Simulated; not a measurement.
Correlation energies from several functionals, in hartree. Species: S4+ [Ne] 3s2; Mn2+ [Ar] 3d5; S+ [Ne] 3s2 3p3; Cm+ [Rn] 5f7 7s2; As [Ar] 3d10 4s2 4p3. Calculated with a radial shooting solver on a logarithmic mesh with Libxc functionals: non-relativistic Kohn-Sham, exchange-only B88, spin-polarised, spherical densities, point nucleus. Every spin shell is full or empty, so the densities are truly spherical. Functionals are evaluated on that one density, not self-consistently.

PW92: S4+ -1.0298; Mn2+ -1.9748; S+ -1.1561; Cm+ -10.088; As -2.9252
PZ: S4+ -1.0280; Mn2+ -1.9635; S+ -1.1507; Cm+ -10.093; As -2.9197
PBE: S4+ -0.44775; Mn2+ -1.0038; S+ -0.54019; Cm+ -6.0093; As -1.5559
PW91: S4+ -0.50096; Mn2+ -1.0968; S+ -0.59523; Cm+ -6.4379; As -1.6896
OP (B88): S4+ -0.50222; Mn2+ -0.99649; S+ -0.56284; Cm+ -5.0938; As -1.4950
TPSS: S4+ -0.45255; Mn2+ -1.0070; S+ -0.54599; Cm+ -6.0072; As -1.5584
r2SCAN: S4+ -0.45926; Mn2+ -1.0079; S+ -0.54425; Cm+ -6.0923; As -1.5793
Tao-Mo: S4+ -0.40848; Mn2+ -0.94627; S+ -0.49397; Cm+ -5.8937; As -1.4839

Cost: 5 timed runs behind this took 0.17 to 0.48 s of wall time each (median 0.23 s), on one thread (processor not recorded).
